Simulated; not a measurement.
Values are calculated unless marked as measured or tabulated.
All-electron atom: Bh II in [Rn] 5f14 6d4 7s2. Code: a radial shooting solver on a logarithmic mesh with Libxc functionals. Model: scalar-relativistic Kohn-Sham, LDA (Slater exchange, VWN5 correlation), spin-polarised, spherical densities, finite nucleus; open shells are filled with parallel spins first (spin-orbit coupling, left out, can overturn this in heavy ions); Fermi nuclear charge, rms radius 5.97 fm (estimated from 0.836 A^(1/3) + 0.57 fm); hard spherical wall at 6 bohr.

Radial electron density D(r) = 4 pi r^2 rho(r):

| r (bohr) | D(r) (e/bohr) | spin D(r) |
|---|---|---|
| 0.000636 | 31.16 | -0.0000185 |
| 0.0007346 | 36.70 | -0.0000218 |
| 0.0008551 | 43.41 | -0.0000258 |
| 0.0009955 | 51.09 | -0.0000304 |
| 0.001159 | 59.79 | -0.0000357 |
| 0.001338 | 68.97 | -0.0000416 |
| 0.001558 | 79.62 | -0.0000487 |
| 0.001814 | 91.14 | -0.0000571 |
| 0.002112 | 103.3 | -0.0000673 |
| 0.002439 | 115.2 | -0.0000791 |
| 0.002839 | 127.6 | -0.0000949 |
| 0.003305 | 139.3 | -0.000116 |
| 0.003848 | 149.6 | -0.000145 |
| 0.004444 | 157.4 | -0.000184 |
| 0.005173 | 162.7 | -0.000242 |
| 0.006023 | 164.6 | -0.000325 |
| 0.007011 | 162.8 | -0.000440 |
| 0.008097 | 158.1 | -0.000585 |
| 0.009426 | 151.1 | -0.000771 |
| 0.01097 | 144.2 | -0.000967 |
| 0.01278 | 140.1 | -0.00110 |
| 0.01487 | 141.6 | -0.00100 |
| 0.01718 | 150.1 | -0.000417 |
| 0.02 | 166.5 | 0.00125 |
| 0.02328 | 187.6 | 0.00483 |
| 0.0271 | 207.7 | 0.0115 |
| 0.0313 | 219.3 | 0.0220 |
| 0.03643 | 218.7 | 0.0386 |
| 0.04242 | 205.2 | 0.0610 |
| 0.04938 | 186.6 | 0.0869 |
| 0.05703 | 175.4 | 0.109 |
| 0.06639 | 179.4 | 0.121 |
| 0.07729 | 197.9 | 0.111 |
| 0.08997 | 215.8 | 0.0738 |
| 0.1039 | 215.6 | 0.0233 |
| 0.121 | 192.2 | -0.0168 |
| 0.1408 | 160.7 | -0.00655 |
| 0.1639 | 145.6 | 0.0667 |
| 0.1893 | 153.4 | 0.157 |
| 0.2204 | 166.7 | 0.198 |
| 0.2566 | 159.2 | 0.133 |
| 0.2987 | 125.8 | 0.0235 |
| 0.3478 | 87.72 | 0.0147 |
| 0.4016 | 67.58 | 0.169 |
| 0.4676 | 64.52 | 0.387 |
| 0.5443 | 65.64 | 0.425 |
| 0.6337 | 59.74 | 0.201 |
| 0.7318 | 48.47 | -0.0501 |
| 0.8519 | 36.24 | -0.0112 |
| 0.9918 | 26.71 | 0.510 |
| 1.155 | 19.55 | 1.35 |
| 1.333 | 14.09 | 2.10 |
| 1.552 | 9.562 | 2.52 |
| 1.807 | 6.359 | 2.46 |
| 2.104 | 4.271 | 2.03 |
| 2.43 | 2.935 | 1.46 |
| 2.829 | 1.879 | 0.877 |
| 3.293 | 1.069 | 0.440 |
| 3.833 | 0.5048 | 0.177 |
| 4.427 | 0.1918 | 0.0572 |
| 5.154 | 0.04018 | 0.0103 |

D(r) has 5 maxima, at r = 0.00602, 0.0336, 0.0967, 0.229, 0.527 bohr, and minima at 0.0133, 0.0594, 0.167, 0.449 bohr, inside which lie 1.78, 10.57, 30.39, 63.16 electrons.

Run time: the calculation behind this needed 0.36 s on one thread (processor not recorded).
